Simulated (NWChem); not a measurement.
```
                SMILES   formula  geometry optimised at
-  -------------------  --------  ---------------------
A          O=C1C=NC=N1   C3H2N2O          PBE0/def2-SVP
B  [SiH3][Si@@H](C#C)F  C2H5FSi2          PBE0/def2-SVP
C        C(/N=C/C=O)#N   C3H2N2O          PBE0/def2-SVP
D   FC1=C[SiH2][SiH2]1  C2H5FSi2          PBE0/def2-SVP
```

**Question.** Rank by solvation free energy in water, lowest first, as NWChem gives it at PBE0/def2-SVP with SMD on gas-phase geometries. Flexible species stand in one conformer each, which need not be the lowest.

**Answer.** A (-9.3 kcal/mol), C (-4.5 kcal/mol), B (1.9 kcal/mol), D (3.2 kcal/mol)
